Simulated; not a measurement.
Isolated molecules relaxed with PBE0-D4/def2-TZVP; ΔE leaves out vibrations. CCSD(T)/CBS adds triple-zeta CCSD(T) − MP2 to the extrapolated MP2 energy (def2 sets, frozen cores). This one scheme is used for every species. DFT in def2-TZVPP. B3LYP here is the variant with VWN-RPA as its local correlation; programs differ in this. One conformer a species, not always the lowest.

Reaction (ligand exchange at a B–Cl bond): `OBCl` + `C=CS` → `C=CSBO` + HCl

(1) Is it downhill or uphill in electronic energy at CCSD(T)/CBS, and by how much? (An estimate is asked.)

(2) What do these levels give: r2SCAN-D4, B3LYP-D4, ωB97X-V, ωB97M-V, B2PLYP, PBE, r2SCAN, SCS-MP2/def2-TZVPP, SCS-MP2/def2-QZVPP, HF/CBS(def2), MP2/CBS(def2), CCSD/CBS(def2)? (Best estimate.)

Largest T1 diagnostic among the species: 0.014.

Results:

(1) The calculation gave: Uphill: ΔE = +0.28 eV.

(2) The calculation gave: r2SCAN-D4 0.31, B3LYP-D4 0.29, ωB97X-V 0.32, ωB97M-V 0.33, B2PLYP 0.33, PBE 0.31, r2SCAN 0.32, SCS-MP2/def2-TZVPP 0.31, SCS-MP2/def2-QZVPP 0.31, HF/CBS(def2) 0.43, MP2/CBS(def2) 0.28, CCSD/CBS(def2) 0.31 eV.

In def2-TZVPP, CCSD(T) changes the Hartree–Fock value by −0.15 eV (the triples alone add −0.02 eV) and MP2 changes it by −0.15 eV. The D4 term adds −0.07 eV with B3LYP and −0.04 eV with PBE0; it sums over pairs of atoms, weighted by their polarisabilities, and B3LYP, whose exchange is more repulsive, gets the larger term.

Wall-clock times of runs on species here (2 to 10 atoms): PBE0-D4/def2-TZVPP single point (4 runs), 0.2 to 2.6 s each; B97M-V/def2-TZVPP single point (3 runs), 0.7 to 2.3 s each; PBE0-D4/def2-TZVP relaxation (4 runs), 0.65 to 24 s each; CCSD(T)/def2-QZVPP single point (3 runs), 0.95 s to 5.6 min each. They ran on 2 to 4 threads of Arm Neoverse V1 or Intel Xeon Platinum 8488C (where recorded). Some hosts were shared, so the times are rough. The program was a development build.
